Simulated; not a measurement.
System: sum formula NH4Cl, net charge 0, singlet state. SMILES: Cl.N
Coordinates optimised at B3LYP-D3(BJ)/def2-TZVP:
```xyz
6

N     -0.0162    -0.0076    -1.8900
H      0.9291     0.0057    -2.2561
H     -0.5062     0.8049    -2.2471
H     -0.4807    -0.8378    -2.2407
Cl     0.0101     0.0048     1.1842
H     -0.0014    -0.0006    -0.1579
```
Charge 0, spin multiplicity 1.

Computed values are from the program. Cores are frozen in the correlated levels unless marked. Open shells are spin-unrestricted. No spin-orbit coupling. Non-relativistic. CBS(X,Y): correlation extrapolated as X^-3; Hartree-Fock from the larger set. The bracket is a focal-point correction in the basis named.

Problem. What is the vertical ionisation energy (to the doublet) at RI-MP2/CBS(aug-cc-pV(T+d)Z,aug-cc-pV(Q+d)Z)+[CCSD(T)-MP2]/aug-cc-pV(T+d)Z?

Solution. 11.27 eV.

Problem. What is the total energy at CCSD(T)/CBS(cc-pV(T+d)Z,cc-pV(Q+d)Z)?

Solution. -516.8961 Eh.

Problem. What is the T1 diagnostic at CCSD/def2-QZVPP?

Solution. 0.007.

Problem. What is the atomisation energy De at CCSD(T)/CBS(cc-pV(T+d)Z,cc-pV(Q+d)Z)?

Solution. 1730.7 kJ/mol.

Problem. What is the dipole moment at CCSD(T)/aug-cc-pV(D+d)Z?

Solution. 4.50 D.
